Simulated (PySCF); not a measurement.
[LrH2]+ at several levels of theory

Computed with PySCF 2.14.0 (density fitting, no spin-orbit coupling) at the geometry relaxed with PBE0:

```xyz
3
[LrH2]+ (singlet)
Lr    0.0000    0.0000   -0.2103
H     1.4398    0.0000    0.9750
H    -1.4398    0.0000    0.9750
```

| level | basis | state | HOMO (eV) | gap (eV) | charge on Lr1 (e) | population of f-type functions on Lr1 (core shells left out) | dipole about the centre of mass (D) | largest force component (eV/Å) |
| --- | --- | --- | --- | --- | --- | --- | --- | --- |
| PBE0 | Lr Stuttgart RSC 1997 with ECP60, H def2-SVP | singlet | -13.03 | 4.84 | 1.23 | 14.00 | 3.79 | 0.00 |
| CAM-B3LYP | the same | singlet | -14.39 | 6.99 | 1.21 | 14.00 | 3.93 | 0.03 |
| revPBE | the same | singlet | -11.90 | 2.90 | 1.17 | 13.99 | 3.50 | 0.19 |

Charges are Mulliken's, which hang on the basis. The relaxation used the grid (50, 194), these runs (75, 302) or, all-electron (x2c bases, spin-free X2C Hamiltonian), (99, 590).

Task: What does PBE0 with Lr Stuttgart RSC 1997 with ECP60, H def2-TZVP give here?

Result: state singlet, HOMO (eV) -13.04, gap (eV) 4.85, charge on Lr1 (e) 1.20, population of f-type functions on Lr1 (core shells left out) 14.00, dipole about the centre of mass (D) 3.80, largest force component (eV/Å) 0.02. Time: 12 s on 2 threads of Intel(R) Xeon(R) 6975P-C (Granite Rapids), with other jobs on the host, from free ions and atoms.

In the first row's basis the gap widens with exact exchange: 2.9 eV for revPBE (none); 4.8 eV for PBE0 (a fixed share); 7.0 eV for CAM-B3LYP (rising or full at long range).

No other spin state of this charge was computed.
